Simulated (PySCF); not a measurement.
Species: C2H10AlAs.
Atom-mapped SMILES: `[CH3:1][AlH-:2]([CH3:3])[AsH3+:4]` (hydrogens: H5, H6, H7 on C1; H8 on Al2; H9, H10, H11 on C3; H12, H13, H14 on As4)

The calculation used PBE0-D3(BJ)/def2-SVP geometry optimisation, gas phase (PySCF 2.14.0).

(1) What internal coordinates does the optimisation give?

Results:

(1) 
| bond | length (Å) |
| --- | --- |
| C1–Al2, Al2–C3 | 1.977 |
| Al2–As4 | 2.668 |
| C1–H5 and 5 like bonds | 1.104 |
| Al2–H8 | 1.609 |
| As4–H12, As4–H13, As4–H14 | 1.513 |

Bonds in one row agree within 0.01 Å and their mean is given. A selection of angles:
| angle | degrees |
| --- | --- |
| Al2–C1–H5 | 113.1 |
| Al2–C1–H6 | 109.8 |
| H5–C1–H6 | 106.4 |
| H5–C1–H7 | 107.8 |
| C1–Al2–C3 | 119.8 |
| C1–Al2–As4 | 99.5 |
| C1–Al2–H8 | 118.2 |
| C3–Al2–As4 | 97.6 |
| As4–Al2–H8 | 93.2 |
| Al2–As4–H12 | 120.6 |
| Al2–As4–H14 | 118.3 |
| H12–As4–H13 | 96.9 |

Al2 (aluminium bonded to As, 2 C and H) has angles from 93.2° to 119.8°. As4 (arsenic bonded to Al and 3 H) has angles from 96.7° to 122.0°.

Point group: near Cs, missed by 0.10 Å at most; the miss may be what the optimiser left on a soft mode. PBE0-D3(BJ)/def2-SVP frequencies: not computed here.

Hardware: Arm Neoverse V2, one thread, shared host with 96 logical CPUs at a one-minute load of 35. Cost: 2.8 min of wall time, 0.54 GiB resident at most. That covers the optimisation of the geometry.
